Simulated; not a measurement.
All-electron atom: Cf XXI in [Xe] 4f14 5d10. Calculated with a radial shooting solver on a logarithmic mesh with Libxc functionals: Dirac Kohn-Sham, PBE, spin-unpolarised, spherical densities, point nucleus.

Spin-orbit splittings of the eigenvalues, e(l+1/2) - e(l-1/2), with zeta = 2 splitting/(2l+1) and mean radii in bohr:

| shell | occ. | splitting (eV) | zeta (eV) | <r> j=l-1/2 | <r> j=l+1/2 |
|---|---|---|---|---|---|
| 2p | 6 | 5273 | 3515 | 0.04099 | 0.05209 |
| 3p | 6 | 1236 | 823.9 | 0.1249 | 0.1448 |
| 3d | 10 | 240.6 | 96.25 | 0.1243 | 0.1301 |
| 4p | 6 | 334.0 | 222.7 | 0.2852 | 0.3231 |
| 4d | 10 | 60.02 | 24.01 | 0.3171 | 0.3280 |
| 4f | 14 | 16.57 | 4.734 | 0.3109 | 0.3161 |
| 5p | 6 | 90.61 | 60.41 | 0.5945 | 0.6633 |
| 5d | 10 | 14.88 | 5.952 | 0.7057 | 0.7252 |

Run time: the calculation behind this took 0.16 s (wall time) on one thread (processor not recorded).
